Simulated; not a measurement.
Basis-set extrapolation for `[SiH3]OBC=S` (PBE0-D4/def2-TZVP geometry, frozen core). Multiplicity 1, RHF reference.

|  | def2-TZVPP | def2-QZVPP |
| --- | --- | --- |
| HF | -826.930827 | -826.958154 |
| MP2 correlation | -0.777765 | -0.837070 |
| CCSD(T) correlation | -0.863994 | not run |

Energies in hartree. Use E(X) = E(∞) + A·exp(−7.88·√X) for Hartree–Fock and E(X) = E(∞) + B·X^(−2.97) for correlation, with X = 3 and 4, and add CCSD(T) minus MP2 of the smaller set to the MP2 limit.

Task: What is the CCSD(T) energy at the basis-set limit?

Result: HF limit: -826.958154 + (-0.027327) × 0.13774 = -826.96192. MP2 limit: -0.837070 + (-0.059305) × 0.74074 = -0.88100. Higher-order term: -0.863994 − (-0.777765) = -0.08623. Total: -827.92915 hartree, 3.66 eV below CCSD(T)/def2-TZVPP.

Wall times of runs on this molecule (10 atoms): PBE0-D4/def2-TZVPP single point, 1.5 s; PBE0-D4/def2-TZVP relaxation, 1.7 min. They ran on 4 threads of Intel Xeon 6975P-C. The hosts were shared, and the program was a development build.
